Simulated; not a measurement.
Consider the ligand exchange at the Si–C bond: `O[SiH2][CH2][ZnH]` + `S[SiH2]Cl` → `O[SiH2]S[SiH2]Cl` + `[CH3][ZnH]`.

Calculated with an electronic-structure code (gas phase, PBE0-D4/def2-TZVP geometries, no zero-point term in ΔE). CCSD(T)/CBS is the MP2 limit (def2-TZVPP, def2-QZVPP) plus CCSD(T) − MP2 in def2-TZVPP, frozen cores. Functionals use def2-TZVPP. Scalar relativity is left out up to krypton. One conformer a species, not always the lowest.

`O[SiH2][CH2][ZnH]`:

```xyz
10

O     0.949    1.063    0.604
Si   -0.617    0.481    0.743
C    -0.656   -0.848   -0.521
Zn    1.164   -0.771   -1.275
H     1.244    1.782    1.165
H    -0.829    0.011    2.142
H    -1.567    1.601    0.487
H    -0.843   -1.836   -0.093
H    -1.396   -0.669   -1.304
H     2.550   -0.813   -1.948
```

`S[SiH2]Cl`:

```xyz
6

S     0.375   -0.284    1.639
Si    0.138   -0.150   -0.464
Cl    0.198    1.784   -1.154
H    -0.829    0.248    1.910
H    -1.163   -0.709   -0.892
H     1.281   -0.889   -1.039
```

`O[SiH2]S[SiH2]Cl`:

```xyz
10

O    -0.197   -1.841   -0.141
Si    1.156   -0.954   -0.392
S     0.700    1.057   -0.982
Si   -0.755    1.460    0.507
Cl   -2.614    0.766   -0.042
H    -0.912   -1.774   -0.777
H     1.878   -0.981    0.897
H     2.004   -1.464   -1.498
H    -0.860    2.927    0.642
H    -0.399    0.804    1.785
```

`[CH3][ZnH]`:

Cartesian coordinates in Å:
```
C -0.626 -0.318 0.091
Zn 1.091 0.553 -0.159
H -0.747 -0.659 1.123
H -1.450 0.366 -0.134
H -0.725 -1.188 -0.563
H 2.457 1.245 -0.358
```

| level | ΔE (kJ/mol) |
| --- | --- |
| ωB97X-V | -50.5 |
| ωB97M-V | -49.9 |
| MP2/def2-TZVPP | -53.3 |
| MP2/def2-QZVPP | -55.4 |

Q: What does CCSD(T)/CBS give? (Best estimate.)

A: The calculation gave: -50.7 kJ/mol. The listed levels differ from it by 0.2, 0.8, -2.6, -4.7 kJ/mol.

Largest T1 diagnostic among the species: 0.014.

The D4 term adds −5.8 kJ/mol with B3LYP and −3.4 kJ/mol with PBE0; it sums over pairs of atoms, weighted by their polarisabilities, and B3LYP, whose exchange is more repulsive, gets the larger term.

B3LYP here is the variant with VWN-RPA as its local correlation; programs differ in this.

CCSD(T)/CBS has its own doubt, a few kJ/mol, so smaller differences from it don't rank the levels.

Wall times of runs on species here (6 to 10 atoms): PBE0-D4/def2-TZVPP single point (4 runs), 1 to 6.5 s each on 2 to 4 threads; MP2/def2-QZVPP single point (2 runs), 6 to 8 s each on 2 threads, plus one NVIDIA H100 GPU for one of the runs; wB97M-V/def2-TZVPP single point (4 runs), 3.4 to 21 s each on 2 to 4 threads; PBE0-D4/def2-TZVP vibrational analysis (2 runs), 20 to 44 s each on 2 to 4 threads. They ran on various AMD EPYC and Arm Neoverse processors (where recorded). Some hosts and some GPUs were shared, and the program was a development build.
